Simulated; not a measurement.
`BB[SiH2]O` → `BB` + `O[SiH]` at 298.15 K and 1 bar (silylene formation by 1,1-elimination).

Program: an electronic-structure code. Geometries: PBE0-D4/def2-TZVP. ΔE: electronic, gas phase. CBS: MP2 limit from def2 TZ/QZ plus the TZ coupled-cluster correction, frozen cores. This one scheme is used for every species. Each species was taken in one conformer, which may not be the lowest. Close contacts that the SMILES don't draw, and that count in the energies: H···B 1.34 Å in `BB[SiH2]O`.

| species | CCSD(T)/CBS energy (Eh) | H − E (kJ/mol) | S (J/(mol·K)) |
| --- | --- | --- | --- |
| `BB[SiH2]O` | -417.43624 | 188.9 | 329.5 |
| `BB` | -51.92346 | 113.4 | 231.9 |
| `O[SiH]` | -365.43832 | 65.7 | 241.9 |

H − E and S are ideal-gas, rigid-rotor, harmonic terms from PBE0-D4/def2-TZVP, for one conformer and one mirror image of each species. 1 Eh = 2625.50 kJ/mol, R = 8.31446 J/(mol·K).

Q: By hand: ΔE, ΔH, ΔS and ΔG.

A: ΔE = (-51.92346) + (-365.43832) − (-417.43624) = 0.07446 Eh = 195.5 kJ/mol. Δ(H − E) = 113.4 + 65.7 − 188.9 = -9.8, so ΔH = 185.7 kJ/mol. ΔS = 231.9 + 241.9 − 329.5 = 144.3 J/(mol·K). ΔG = 185.7 − 298.15 × (144.3)/1000 = 142.7 kJ/mol.

Q: By hand: the equilibrium constant, and the temperature at which ΔG would vanish if ΔH and ΔS stayed fixed.

A: log₁₀ K = −ΔG/(RT ln 10) = -25.0. ΔG = 0 at ΔH/ΔS = 1287 K.

The number of gas molecules changes by +1, which sets the sign of ΔS. A doubt of 5 kJ/mol in ΔE shifts log₁₀ K by 0.9 here. Other conformers and mirror images would add mixing entropy, several J/(mol·K) or more a flexible species. These are equilibria of isolated gas molecules and say nothing of rates. Largest T1 diagnostic: 0.016 (customary marks: 0.02 for closed shells, 0.045 for open ones).

Wall times of runs on species here (4 to 10 atoms): PBE0-D4/def2-TZVP relaxation (3 runs), 2.1 to 35 s each; PBE0-D4/def2-TZVP vibrational analysis (3 runs), 6 s to 1.9 min each. They ran on 2 to 4 threads of Arm Neoverse V1 or Arm Neoverse V2. The hosts were shared, and the program was a development build.
